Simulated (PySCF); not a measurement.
F$_{6}$In$_{2}$, singlet, at a GFN2-xTB geometry (such geometries of metal compounds can be far from the true shape) (all electrons, no relativity).

PySCF was given this input:
```python
from pyscf import gto, scf, dft

mol = gto.M(
    atom='''
In    1.74099169   -0.01457952   -0.01075357
In   -1.74099169    0.01457952    0.01075357
F     0.01100929    1.31810804   -0.00467725
F     2.57153792    0.70450355    1.59715992
F     2.53945477   -0.74730434   -1.62872896
F    -0.01100929   -1.31810804    0.00467725
F    -2.55148641   -0.69320596    1.63384055
F    -2.55950628    0.73600675   -1.60227151
''',
    basis='sto-3g',
    verbose=5,
)

mf = dft.RKS(mol)
mf.xc = 'pbe0'
mf.kernel()
mf.analyze()
```

Q: What number of basis functions does PBE0/STO-3G (PySCF) give?

A: 84

Q: Estimate the HOMO energy that PBE0/STO-3G returns for this input.

A: -4.01 eV

Q: Estimate the total energy that PBE0/STO-3G returns for this input.

A: -11959.1978 Eh

Q: Estimate the nuclear repulsion energy that PBE0/STO-3G returns for this input.

A: 1646.0305 Eh

Q: What HOMO-LUMO gap does PBE0/STO-3G give?

A: 6.78 eV

Q: What dipole moment does PBE0/STO-3G give?

A: 0.00 D
